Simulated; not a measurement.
Values are calculated unless marked as measured or tabulated.
Task: Ionisation ladder of einsteinium, from Es22+ to Es43+. Each ion is in the ground configuration listed by NIST, and IE = E(next ion) - E(this ion). Level of theory: non-relativistic Kohn-Sham, TPSS, spin-polarised, spherical densities, point nucleus; open shells are filled with parallel spins first (spin-orbit coupling, left out, can overturn this in heavy ions); meta-GGA in the generalised Kohn-Sham scheme; relativity is left out, which matters for an element this heavy (a radial shooting solver on a logarithmic mesh with Libxc functionals).

species           configuration  IE, Delta-SCF (eV)  -e(HOMO) (eV)     HOMO  <r> HOMO (bohr)
Es22+             [Xe] 4f14 5d9                   ?         600.99  5d down            0.696
Es23+             [Xe] 4f14 5d8              648.11         632.33  5d down            0.690
Es24+             [Xe] 4f14 5d7                   ?         663.92  5d down            0.684
Es25+             [Xe] 4f14 5d6              711.70         695.72  5d down            0.679
Es26+             [Xe] 4f14 5d5              753.06         736.52    5d up            0.673
Es27+             [Xe] 4f14 5d4              786.29         769.63    5d up            0.668
Es28+             [Xe] 4f14 5d3              819.77         802.99    5d up            0.662
Es29+             [Xe] 4f14 5d2              853.44         836.57    5d up            0.657
Es30+             [Xe] 4f14 5d1              887.26         870.33    5d up            0.653
Es31+                 [Xe] 4f14              1039.6         1022.2       5p            0.627
Es32+    [Kr] 4d10 4f14 5s2 5p5              1074.4         1057.1  5p down            0.623
Es33+    [Kr] 4d10 4f14 5s2 5p4              1108.7         1091.7  5p down            0.619
Es34+    [Kr] 4d10 4f14 5s2 5p3              1153.7         1135.8    5p up            0.616
Es35+    [Kr] 4d10 4f14 5s2 5p2              1189.3         1171.5    5p up            0.612
Es36+    [Kr] 4d10 4f14 5s2 5p1                   ?         1207.0    5p up            0.609
Es37+        [Kr] 4d10 4f14 5s2              1326.1         1308.3       5s            0.597
Es38+        [Kr] 4d10 4f14 5s1              1366.0         1348.1    5s up            0.594
Es39+            [Kr] 4d10 4f14              1859.1         1822.8       4f            0.294
Es40+            [Kr] 4d10 4f13                   ?         1895.5  4f down            0.291
Es41+            [Kr] 4d10 4f12              2006.3         1969.2  4f down            0.289
Es42+            [Kr] 4d10 4f11              2081.3         2043.7  4f down            0.286
Es43+            [Kr] 4d10 4f10              2157.2         2119.1  4f down            0.284

Estimate the withheld Delta-SCF values.

Result: Es22+: 616.64 eV (NIST 606); Es24+: 679.81 eV (NIST 672); Es36+: 1224.4 eV (NIST 1360); Es40+: 1932.3 eV (NIST 1780).

Time and hardware: 23 timed runs behind this took 0.17 to 0.25 s of wall time each (median 0.21 s), on one thread (processor not recorded).
